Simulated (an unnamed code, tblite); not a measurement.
Removing and adding an electron: Mo(NCO)F5 (MoCNOF5). The state is a singlet with charge 0. Geometry: PBE-D4/def2-SVP. The unnamed code, gas phase; energy differences of separate SCF runs; the oxidised species was run as a doublet alone; the reduced species was run as a doublet alone.

```csv
atom,x (Å),y (Å),z (Å)
Mo1,-0.3306,0.1790,-0.7364
N2,0.4387,-0.2393,0.9880
C3,0.9309,-0.5048,2.0777
O4,1.4025,-0.7591,3.1225
F5,-1.0658,0.5795,-2.3894
F6,-0.6658,-1.6129,-1.0585
F7,-0.0226,1.9853,-0.4727
F8,1.3243,0.0157,-1.5499
F9,-2.0115,0.3566,0.0187
```

In the def2 sets Mo takes a core potential; there is no spin–orbit coupling. The xTB rows come from tblite. LC-ωPBE has ω = 0.4 bohr⁻¹.

| level | −HOMO (eV) | vertical IE (eV) | −LUMO (eV) | vertical EA (eV) | HOMO–LUMO gap (eV) | IE − EA (eV) |
| --- | --- | --- | --- | --- | --- | --- |
| GFN1-xTB | 14.23 | 17.52 | 10.31 | 7.38 | 3.92 | 10.14 |
| GFN2-xTB | 14.00 | 17.26 | 10.71 | 7.69 | 3.29 | 9.57 |
| PBE-D4/def2-TZVP | 8.92 | 11.95 | 6.04 | – | 2.87 | – |
| PBE-D4/def2-TZVPD | 8.91 | – | 6.03 | 3.09 | 2.87 | – |
| PBE0-D4/def2-TZVP | 10.44 | 12.32 | 5.76 | – | 4.68 | – |
| PBE0-D4/def2-TZVPD | 10.41 | – | 5.72 | 3.95 | 4.69 | – |
| LC-ωPBE/def2-TZVP | 12.93 | 12.40 | 3.76 | – | 9.18 | – |
| LC-ωPBE/def2-TZVPD | 12.89 | – | 3.70 | 4.44 | 9.19 | – |

 Raw xTB energy differences between charge states are shifted by several eV; the methods need an empirical correction for them.

Hardware: 18 runs behind this (inputs of 9 atoms), on 1 to 2 threads of AMD EPYC 7R13, plus one NVIDIA H100 GPU for 12 of the runs. The unnamed code was a development build.
